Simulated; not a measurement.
Input (MP2/def2-TZVP):

Input:
```yaml
crystal:
  periodic: [false, false, false]
  atoms:
    - {symbol: Sr, position_ang: [-0.00000000, -0.00000000, -0.38660307]}
    - {symbol: F, position_ang: [0.00000000, 0.00000000, 1.63232406]}
basis:
  gaussian:
    orbitals: def2-TZVP
total_charge: 1
magnetization: {spin_polarized: false}
correlation: {method: mp2, electrons: outside_noble_gas}
relax: {f_tol: 0.003, max_steps: 100}
```

Output:

```
Functional definition: HF
these checks for a lower state are left out or cut short: cluster_reference
integrals: 0.01 GiB planned
543 factors; integrals over basis functions are off by at most 2.7e-4 eV
mean field: 0.09 GiB planned
mean field evaluation 1: about -3517.3640 eV, gradient 9.2e1 eV
mean field evaluation 2: about -3517.3658 eV, gradient 9.2e1 eV
mean field evaluation 4: about -3529.6620 eV, gradient 7.3e0 eV
mean field evaluation 8: about -3529.7598 eV, gradient 2.1e-4 eV
mean field -3529.75981051 eV, -129.7162804790 hartree, gradient 1.2e-6 eV, S^2 0.000000; 0 other end points of the search recorded, 0 dependent functions left out
5 core orbitals not correlated, not the lowest: weight in the atoms' cores, before any rotation towards them, 0.888 or more for the frozen orbitals, at most 0.099 for the correlated occupied ones
reference -3529.75981051 eV, -129.7162804790 hartree; 4, 4 occupied and 55, 55 virtual orbitals, 543 factors
densities: 0.08 GiB planned
second order -7.54738001 eV of doubles, -0.00000000 eV of singles
the calculation of the forces begins
relax step   1: F+E_penalty+E_count = -3537.30719051 eV  Δ(F+E_penalty+E_count) = +0.000e0 eV  max|allowed force component| = 6.756e-1 eV/Å  Δτ_max = 0.0000 Å  (38 SCF iters, accepted)
these checks for a lower state are left out or cut short: starts, cluster_reference, orbital_swaps, neighbouring_geometries, increment
integrals: 0.01 GiB planned
543 factors; integrals over basis functions are off by at most 2.8e-4 eV
mean field: 0.09 GiB planned
mean field evaluation 16: about -3529.7542 eV, gradient 1.3e-2 eV
mean field -3529.75807881 eV, -129.7162168405 hartree, gradient 2.4e-6 eV, S^2 0.000000; 0 other end points of the search recorded, 0 dependent functions left out
5 core orbitals not correlated, not the lowest: weight in the atoms' cores, before any rotation towards them, 0.899 or more for the frozen orbitals, at most 0.090 for the correlated occupied ones
reference -3529.75807881 eV, -129.7162168405 hartree; 4, 4 occupied and 55, 55 virtual orbitals, 543 factors
densities: 0.08 GiB planned
second order -7.56068777 eV of doubles, -0.00000000 eV of singles
the calculation of the forces begins
relax step   2: F+E_penalty+E_count = -3537.31876658 eV  Δ(F+E_penalty+E_count) = -1.158e-2 eV  max|allowed force component| = 8.998e-3 eV/Å  Δτ_max = 0.0178 Å  (34 SCF iters, accepted)
these checks for a lower state are left out or cut short: starts, cluster_reference, orbital_swaps, neighbouring_geometries, increment
integrals: 0.01 GiB planned
543 factors; integrals over basis functions are off by at most 2.8e-4 eV
mean field: 0.09 GiB planned
mean field -3529.75826313 eV, -129.7162236140 hartree, gradient 1.2e-6 eV, S^2 0.000000; 0 other end points of the search recorded, 0 dependent functions left out
5 core orbitals not correlated, not the lowest: weight in the atoms' cores, before any rotation towards them, 0.899 or more for the frozen orbitals, at most 0.090 for the correlated occupied ones
reference -3529.75826313 eV, -129.7162236140 hartree; 4, 4 occupied and 55, 55 virtual orbitals, 543 factors
densities: 0.08 GiB planned
second order -7.56050573 eV of doubles, -0.00000000 eV of singles
the calculation of the forces begins
mean field evaluation 32: about -3529.7544 eV, gradient 3.5e-2 eV
relax step   3: F+E_penalty+E_count = -3537.31876886 eV  Δ(F+E_penalty+E_count) = -2.275e-6 eV  max|allowed force component| = 1.698e-5 eV/Å  Δτ_max = 0.0003 Å  (29 SCF iters, accepted)
these checks for a lower state are left out or cut short: cluster_reference
integrals: 0.01 GiB planned
543 factors; integrals over basis functions are off by at most 2.8e-4 eV
mean field: 0.09 GiB planned
mean field -3529.75826313 eV, -129.7162236140 hartree, gradient 1.2e-6 eV, S^2 0.000000; 1 other end points of the search recorded, 0 dependent functions left out
5 core orbitals not correlated, not the lowest: weight in the atoms' cores, before any rotation towards them, 0.899 or more for the frozen orbitals, at most 0.090 for the correlated occupied ones
reference -3529.75826313 eV, -129.7162236140 hartree; 4, 4 occupied and 55, 55 virtual orbitals, 543 factors
densities: 0.08 GiB planned
second order -7.56050573 eV of doubles, -0.00000000 eV of singles
the calculation of the forces begins
Total energy: -3537.31876886 eV, -129.9940670747 hartree
Atom 0 at     0.000000     0.000000    -0.404184 Å, force     0.000000    -0.000000     0.000017 eV/Å
Atom 1 at    -0.000000    -0.000000     1.649905 Å, force    -0.000000     0.000000    -0.000017 eV/Å
Dipole moment:    -0.000000    -0.000000    -1.742316 e Å
Checks for a lower state left out: cluster_reference
```
